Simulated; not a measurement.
Program: an electronic-structure code.

The input (input.yaml):

```yaml
crystal:
  periodic: [false, false, false]
  atoms:
    - { symbol: C, position_ang: [-0.659518, 1.067716, 1.131926] }
    - { symbol: C, position_ang: [0.554237, 0.248305, 0.666674] }
    - { symbol: C, position_ang: [0.570211, -1.16017, 1.279968] }
    - { symbol: Si, position_ang: [0.659358, 0.178819, -1.239528] }
    - { symbol: P, position_ang: [-1.180629, -0.920565, -2.042208] }
    - { symbol: H, position_ang: [-0.660337, 2.094745, 0.712027] }
    - { symbol: H, position_ang: [-0.678332, 1.159406, 2.239317] }
    - { symbol: H, position_ang: [-1.613912, 0.583644, 0.83242] }
    - { symbol: H, position_ang: [1.481073, 0.783384, 0.979479] }
    - { symbol: H, position_ang: [-0.311647, -1.752254, 0.954695] }
    - { symbol: H, position_ang: [0.542516, -1.111412, 2.389818] }
    - { symbol: H, position_ang: [1.476463, -1.731188, 0.992142] }
    - { symbol: H, position_ang: [0.788265, 1.572025, -1.804763] }
    - { symbol: H, position_ang: [1.865387, -0.620326, -1.66494] }
    - { symbol: H, position_ang: [-2.02493, 0.245987, -1.96629] }
    - { symbol: H, position_ang: [-0.831007, -0.660816, -3.416435] }
basis:
  gaussian: { orbitals: def2-SVP }
hamiltonian:
  xc: pbe
  dispersion: d4
neb:
  order_check: false
  images: 9
  f_tol: 0.05
  max_iterations: 8
  optimiser: fire
  climbing: immediate
  final_atoms:
    - { symbol: C, position_ang: [-0.659518, 1.067716, 1.131926] }
    - { symbol: C, position_ang: [0.554237, 0.248305, 0.666674] }
    - { symbol: C, position_ang: [0.570211, -1.16017, 1.279968] }
    - { symbol: Si, position_ang: [0.659358, 0.178819, -1.239528] }
    - { symbol: P, position_ang: [-1.180629, -0.920565, -2.042208] }
    - { symbol: H, position_ang: [-0.660337, 2.094745, 0.712027] }
    - { symbol: H, position_ang: [-0.678332, 1.159406, 2.239317] }
    - { symbol: H, position_ang: [-1.613912, 0.583644, 0.83242] }
    - { symbol: H, position_ang: [1.481073, 0.783384, 0.979479] }
    - { symbol: H, position_ang: [-0.311647, -1.752254, 0.954695] }
    - { symbol: H, position_ang: [0.542516, -1.111412, 2.389818] }
    - { symbol: H, position_ang: [1.476463, -1.731188, 0.992142] }
    - { symbol: H, position_ang: [0.788265, 1.572025, -1.804763] }
    - { symbol: H, position_ang: [1.865387, -0.620326, -1.66494] }
    - { symbol: H, position_ang: [-2.02493, 0.245987, -1.96629] }
    - { symbol: H, position_ang: [-0.831007, -0.660816, -3.416435] }
  initial_path: idpp
```

Command:

```bash
$ dft run input.yaml --threads 2 --pin off --max-ram 3072MiB --backend cpu --events-out ev --progress --plain --runs-dir out
```

Q: What happens when this is run?

A: The input was rejected before any iteration.

```
Error: invalid value for `neb.final_atoms`: is identical to crystal.atoms — the two endpoints must differ for a path to exist
```

Run time: the PBE-D4/def2-SVP path search behind this (16 atoms in its input) lasted 0.05 s of wall time on 2 threads of Intel Xeon Platinum 8259CL (Skylake/Cascade Lake). The host was shared, so the time is rough. The program was a development build.
